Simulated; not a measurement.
Reaction (ligand exchange at a Ge–Br bond): `[CH3][GeH]([F])[Br]` + `N=C=O` → `[CH3][GeH]([F])[N]=C=O` + HBr

Computed with an electronic-structure code on PBE0-D4/def2-TZVP structures; ΔE is electronic, products minus reactants. CCSD(T)/CBS adds triple-zeta CCSD(T) − MP2 to the extrapolated MP2 energy (def2 sets, frozen cores). This one scheme is used for every species. For Br, Ge outer-core shells are correlated without core-valence functions, which leaves a few kJ/mol of doubt a bond. Scalar relativity is left out up to krypton. One conformer a species, not always the lowest.

```json
{"species": "`[CH3][GeH]([F])[Br]`", "HF/def2-SVP energy (Eh)": "-4786.82346"}
{"species": "`N=C=O`", "HF/def2-SVP energy (Eh)": "-167.63243"}
{"species": "`[CH3][GeH]([F])[N]=C=O`", "HF/def2-SVP energy (Eh)": "-2381.76473"}
{"species": "HBr", "HF/def2-SVP energy (Eh)": "-2572.68493"}
```

**Question.** Work out ΔE.

**Answer.** ΔE = (-2381.76473) + (-2572.68493) − (-4786.82346) − (-167.63243) = 0.00623 Eh = +3.9 kcal/mol. CCSD(T)/CBS gives +7.3 kcal/mol.

**Question.** What do rigid-rotor, harmonic-oscillator terms from PBE0-D4/def2-TZVP frequencies (298.15 K, 1 bar) make of the CCSD(T)/CBS value? (An estimate is asked.)

**Answer.** The calculation gave: ΔZPE = -1.7 kcal/mol, ΔH = +6.0 kcal/mol, ΔS = -1 J/(mol·K), ΔG = +6.1 kcal/mol. Modes under 50 cm⁻¹ make the entropy rough.

Largest T1 diagnostic among the species: 0.018.

From PBE to PBE0 (25 % exact exchange), in def2-TZVPP and without D4, ΔE moves by −0.8 kcal/mol. At CCSD(T), def2-SVP lies −2.9 kcal/mol from the extrapolated value and def2-TZVPP −1.2 kcal/mol.

Wall-clock times of runs on species here (2 to 10 atoms): PBE0-D4/def2-TZVPP single point (4 runs), 0.5 to 3.5 s each; CCSD(T)/def2-SVP single point (4 runs), 0.45 to 15 s each; PBE0-D4/def2-TZVP relaxation (4 runs), 2.5 s to 2.7 min each; PBE0-D4/def2-TZVP vibrational analysis (4 runs), 3.5 s to 3.3 min each; CCSD(T)/def2-TZVPP single point (4 runs), 0.89 s to 6.2 min each. They ran on 2 to 4 threads of AMD EPYC 7R13 or Arm Neoverse V2 (where recorded). Some hosts were shared, and the program was a development build.
